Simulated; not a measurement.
Valence configurations of Bk+ (all share [Rn]). Calculated with a radial shooting solver on a logarithmic mesh with Libxc functionals: scalar-relativistic Kohn-Sham, BLYP, spin-unpolarised, spherical densities, point nucleus. Energies are relative to 5f9 7s1; eigenvalues in eV.

valence	E (eV)	e(5f)	e(7p)	e(7s)
5f9 7s1	0.000	-9.896	-	-9.310
5f8 7s2	2.566	-15.154	-	-10.596
5f8.5 7s1.5	0.784	-12.435	-	-9.953
5f9 7s0.5 7p0.5	2.115	-10.705	-5.536	-9.829
5f10	1.003	-5.589	-	-
5f8 7p2	12.624	-18.240	-7.152	-
5f8 7s1.5 7p0.5	4.984	-15.957	-6.185	-11.087
5f9 7p1	4.292	-11.490	-5.899	-
5f6 7s2 7p2	33.687	-30.262	-8.311	-14.850
5f8 7s1 7p1	7.467	-16.738	-6.523	-11.556

NIST lists [Rn] 5f9 7s1 as the ground configuration; this level of theory agrees among the configurations tried. The energies are those of spherical spin-averaged densities, not of single terms.

Time and hardware: 10 timed runs behind this took 0.21 to 0.24 s of wall time each (median 0.22 s), on one thread (processor not recorded).
